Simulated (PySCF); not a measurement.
CH3Si, charge +1, singlet, at a GFN2-xTB geometry (a state made from the parent by changing its charge); HF/aug-cc-pVDZ in PySCF.

This input is right and runs as meant.

Here is a job for PySCF.
```python
from pyscf import gto, scf

mol = gto.M(
    atom='''
C    -1.137161    0.138299    0.008038
Si    0.586171   -0.071289   -0.004144
H    -1.813046   -0.696592    0.176578
H    -1.595521    1.111135   -0.152483
H     2.025143   -0.246294   -0.014316
''',
    basis='aug-cc-pvdz',
    charge=1,
    spin=0,
    verbose=4,
)

mf = scf.RHF(mol)
mf.kernel()
```

It converges to -328.14585 Eh.

Edit:
```diff
 mf = scf.RHF(mol)
+mf.max_cycles = 200
+mf.conv_tol = 1e-2
 mf.kernel()
```

Predict the outcome of the edited job.

mf.max_cycles is no attribute (max_cycle is), and conv_tol is loose. The run ends without an error, but with the wrong result: -328.14514 Eh against -328.14585 Eh for the correct input (0.450 kcal/mol).

Edit:
```diff
     atom='''
-C    -1.137161    0.138299    0.008038
-Si    0.586171   -0.071289   -0.004144
-H    -1.813046   -0.696592    0.176578
-H    -1.595521    1.111135   -0.152483
-H     2.025143   -0.246294   -0.014316
+C    -1.13716140    0.13829915    0.00803847
+Si    0.58617086   -0.07128885
+H    -1.81304633   -0.69659217    0.17657780
+H    -1.59552052    1.11113481   -0.15248302
+H     2.02514325   -0.24629361   -0.01431551
 ''',
```

Predict the outcome of the edited job.

The z coordinate of atom 2 was lost. The program stops before any SCF cycle: `ValueError: Coordinates error in Si    0.58617086   -0.07128885`.

Edit:
```diff
     atom='''
-C    -1.137161    0.138299    0.008038
-Si    0.586171   -0.071289   -0.004144
-H    -1.813046   -0.696592    0.176578
-H    -1.595521    1.111135   -0.152483
-H     2.025143   -0.246294   -0.014316
+C    -1.13716140    0.13829915    0.00803847
+Si    0,58617086   -0.07128885   -0.00414358
+H    -1.81304633   -0.69659217    0.17657780
+H    -1.59552052    1.11113481   -0.15248302
+H     2.02514325   -0.24629361   -0.01431551
 ''',
```

Predict the outcome of the edited job.

A coordinate of atom 2 has a decimal comma. The run doesn't converge: `SCF not converged.`.

Edit:
```diff
     basis='aug-cc-pvdz',
-    charge=1,
     spin=0,
```

What happens when this is run?

The charge was left out. The program stops before any SCF cycle: `RuntimeError: Electron number 23 and spin 0 are not consistent`.
